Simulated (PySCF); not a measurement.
Cl2Cu, doublet, geometry from GFN2-xTB (such geometries of metal compounds can be far from the true shape).

PySCF was given this input:
```python
from pyscf import gto, scf, dft

mol = gto.Mole()
mol.atom = '''
    Cu    0.000000    0.000000    0.000000
    Cl   -0.000000   -0.000000   -2.034859
    Cl    0.000000    0.000000    2.034859
'''
mol.basis = 'def2-svp'
mol.charge = 0
mol.spin = 1
mol.verbose = 4
mol.build()

mf = dft.UKS(mol)
mf.xc = 'camb3lyp'
mf.kernel()
mf.analyze()
```

**Question.** Give the HOMO energy at the level CAMB3LYP/def2-SVP run with PySCF.

**Answer.** -9.88 eV

**Question.** Give the dipole moment at the level CAMB3LYP/def2-SVP.

**Answer.** 0.00 D

**Question.** Estimate the nuclear repulsion energy that CAMB3LYP/def2-SVP returns for this input.

**Answer.** 293.9933 Eh

**Question.** What number of basis functions does CAMB3LYP/def2-SVP give?

**Answer.** 67

**Question.** Estimate the <S^2> that CAMB3LYP/def2-SVP returns for this input.

**Answer.** 0.755

These values belong to the state on which the SCF converged, which isn't shown to be the lowest.
